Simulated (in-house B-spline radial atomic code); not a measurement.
**The actinium ion Ac⁵⁴⁺: [Ar] 3d10 4s2 4p5**

All numbers are computed (Dirac-Kohn-Sham B3LYP, spherical fractional occupations; Fermi nucleus of rms radius 5.66974 fm) with an all-electron radial atomic-structure program (B-spline basis), not measured.

Z_r = [3n² - l(l+1)]/(2<r>); Z_e = n√(-2ε); the last column is Slater's effective charge. Values are occupation-weighted means over j. An effective charge above Z reflects the relativistic contraction of the inner shells.

```csv
shell,electrons,ε (eV),<r> (bohr),Z_r,Z_e,Slater
1s,2,-109900,0.01434,104.64,89.88,88.70
2s,2,-22726,0.05938,101.04,81.74,84.85
2p,6,-19843,0.05479,91.26,76.38,84.85
3s,2,-7784,0.1524,88.60,71.76,77.75
3p,6,-6953,0.1542,81.05,67.82,77.75
3d,10,-6103.6,0.1407,74.62,63.54,67.85
4s,2,-3714.5,0.3049,78.71,66.09,61.60
4p,5,-3398,0.3158,72.83,63.21,61.60
```

The least bound orbital is 4p3/2 at -3312 eV, and it is also the most diffuse (<r> = 0.3238 bohr).

Spin-orbit splittings of the orbital energies (j = l + 1/2 above j = l - 1/2 when positive): 2p 3258 eV, 3p 772.6 eV, 3d 161.2 eV, 4p 259.3 eV.

For the 1s electron the small component carries 11.8 % of the norm, the zero-frequency Breit interaction raises the level by 455.6 eV, self-energy by 306.6 eV, and vacuum polarisation lowers it by 72.92 eV.

Caution: exact exchange at fractional occupations of open shells leaves self-interaction of up to several eV.

Cost: the calculation behind this took 1.1 s of wall time on one thread (processor not recorded).
